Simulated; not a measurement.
Results of a calculation; reference values are marked as such.
These are the eigenvalues of the occupied orbitals of an atom or ion with whole-number occupations (eV). Code: a radial shooting solver on a logarithmic mesh with Libxc functionals. Model: scalar-relativistic Kohn-Sham, r2SCAN, spin-polarised, spherical densities, finite nucleus; meta-GGA in the generalised Kohn-Sham scheme; Fermi nuclear charge, rms radius of each element as measured or else 0.836 A^(1/3) + 0.57 fm.

| orbital | eigenvalue |
|---|---|
| 1s down | -174783.4 |
| 1s up | -174783.4 |
| 2s up | -35387.44 |
| 2s down | -35387.09 |
| 2p up | -27374.94 |
| 2p down | -27374.62 |
| 3s up | -9769.972 |
| 3s down | -9769.887 |
| 3p up | -7614.243 |
| 3p down | -7614.141 |
| 3d up | -6198.390 |
| 3d down | -6198.156 |
| 4s up | -3085.876 |
| 4s down | -3085.637 |
| 4p up | -2383.361 |
| 4p down | -2383.193 |
| 4d up | -1840.537 |
| 4d down | -1840.293 |
| 4f up | -1324.783 |
| 4f down | -1324.507 |
| 5s up | -1108.991 |
| 5s down | -1108.307 |
| 5p up | -868.7370 |
| 5p down | -868.2446 |
| 5d up | -662.8193 |
| 5d down | -662.3821 |
| 6s up | -484.9860 |
| 6s down | -483.3169 |
| 6p up | -397.8919 |
| 6p down | -394.9373 |
| 6d up | -317.5753 |
| 7s up | -264.0790 |
| 7s down | -262.8330 |

Which element is it, and in what charge state? The configuration may be excited. Open shells, if any, are filled with parallel spins first.

Answer. Z = 108, hassium, charge +18: Hs18+ in [Rn] 6d2 7s2. The list shows which subshells hold electrons but not how many an open one holds; the 1s level, -6423.2 hartree, gives Z - s = 113.3 by -(Z - s)^2/2, which with screening and relativity narrows Z to a few neighbours, and the depths of the outer levels then fix element, charge and occupations together.

Time and hardware: the calculation behind this needed 0.43 s of wall time on one thread (processor not recorded).
